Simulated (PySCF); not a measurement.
# Ionisation energy of Fm⁷⁴⁺ by level of theory

Fm⁷⁴⁺ [Ar] 3d8 (3F) → Fm⁷⁵⁺ [Ar] 3d7 (4F), as a difference of total energies. Calculation: PySCF 2.14, in an even-tempered Gaussian basis (17 s from 25 bohr⁻², ratio 2.5; 13 p from 33 bohr⁻², ratio 2.5; 7 d from 33 bohr⁻², ratio 2.5; 4 f from 130 bohr⁻², ratio 2.7; 3 g from 190 bohr⁻², ratio 2.7); scalar relativity by spin-free X2C-1e. Correlated levels: outer shells: [Ne] frozen; virtual orbitals above 40 to 60 times the deepest correlated orbital energy dropped. The calculations carry no spin-orbit coupling.

```csv
method,ionisation energy (eV)
UHF,9687.9
LDA,9685.9
PBE,9686.5
PBE0,9687.4
r2SCAN,9689.8
TPSS,9683.8
r2SCANh,9689.8
MP2 (outer shells),9689.4
SCS-MP2 (outer shells),9689.3
```

Spin-orbit coupling is strong in these open shells (close to jj coupling). The scalar numbers leave it out and a first-order estimate fails, so it can dominate the gap to the real levels.

Breit and QED terms and the two-electron picture change are absent.

For comparison: 9570 ± 90 eV (theoretical estimate listed by NIST; NIST Atomic Spectra Database, ionization energies).
